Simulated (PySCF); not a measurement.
**ThO2: from structure and modes to constants**

These are results of PySCF, PBE0, basis Th Stuttgart RSC 1997 with ECP60, O def2-SVP (scalar-relativistic core potentials, no spin–orbit coupling, density fitting), not measurements.

The singlet minimum has C2v symmetry. Masses (u): Th 232.03805, O 15.99492.

```xyz
3
charge 0 multiplicity 1, angstrom
Th    0.0000    0.0000   -0.1172
O     1.6223    0.0000    0.8509
O    -1.6223    0.0000    0.8509
```

Harmonic wavenumbers (cm⁻¹): 154.0 (a1, ×1), 795.9 (b2, ×1), 844.8 (a1, ×1).

Task: Find the principal moments of inertia and the rotational constants. What kind of rotor is it?

Result: About the centre of mass I = 26.344, 84.191, 110.53 u Å². With B = 16.8576/I this gives 0.6399, 0.2002, 0.1525 cm⁻¹. The molecule is an asymmetric top with κ = -0.80.

Task: What is the harmonic zero-point energy?

Result: Half the sum of all 3 wavenumbers, 1795/2 = 897 cm⁻¹, which is 10.7 kJ/mol (1 cm⁻¹ = 0.0119627 kJ/mol).

Task: Find the vibrational entropy and heat capacity at 298.15 K.

Result: With u = 1.43878 ω/T, each mode gives S = R[u/(eᵘ−1) − ln(1−e⁻ᵘ)] and C = R u² eᵘ/(eᵘ−1)².
| ω (cm⁻¹) | u | S (J/(mol K)) | C (J/(mol K)) |
| --- | --- | --- | --- |
| 154.0 | 0.743 | 10.97 | 7.94 |
| 795.9 | 3.841 | 0.88 | 2.75 |
| 844.8 | 4.077 | 0.73 | 2.43 |
The sums over all modes are S = 12.6 and C = 13.1 J/(mol K); the softest mode gives 87 % of the entropy.

Task: Give the standard entropy (298.15 K, 1 bar) by its translational, rotational, vibrational and spin parts, and Cp.

Result: Sackur–Tetrode with M = 264.03 u gives 178.4; rotation with symmetry number 2 gives 94.3; vibration 12.6; spin R ln 1 = 0.0. The total is 285.3 J/(mol K), and Cp = 4 R + 13.1 = 46.4 J/(mol K).

This need not be the most stable arrangement of these atoms. No spin–orbit coupling is included, which matters more the heavier the element.

Time and hardware: the PySCF run behind this (3 atoms in its input) took 23 s of wall time on 4 threads (processor not recorded).
